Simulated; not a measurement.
Question: Valence configurations of Sg2+ (all share [Rn]). Method: Dirac Kohn-Sham, PBEsol, spin-unpolarised, spherical densities, point nucleus; open shells fill j = l - 1/2 first; computed with a radial shooting solver on a logarithmic mesh with Libxc functionals. Order these by energy: 5f14 6d2 7p2; 5f14 6d4; 5f14 6d1.5 7s1 7p1.5; 5f13 6d3 7s2; 5f14 6d2 7s2; 5f14 6d2 7s1 7p1; 5f13.5 6d3.5 7s1; 5f14 6d1 7s1 7p2; 5f14 6d3 7s1; 5f14 6d3 7p1.

Answer: From the lowest, in eV above it: 5f14 6d2 7s2 0.000; 5f14 6d3 7s1 0.560; 5f14 6d4 1.574; 5f14 6d2 7s1 7p1 6.456; 5f14 6d3 7p1 6.810; 5f14 6d1.5 7s1 7p1.5 9.772; 5f14 6d2 7p2 12.980; 5f13.5 6d3.5 7s1 13.086; 5f14 6d1 7s1 7p2 13.344; 5f13 6d3 7s2 26.868. NIST lists [Rn] 5f14 6d3 7s1 as the ground configuration; this level of theory puts 5f14 6d2 7s2 lower, by 0.560 eV. The energies are those of spherical spin-averaged densities, not of single terms.

Cost: 10 timed runs behind this took 0.22 to 0.24 s of wall time each (median 0.23 s), on one thread (processor not recorded).
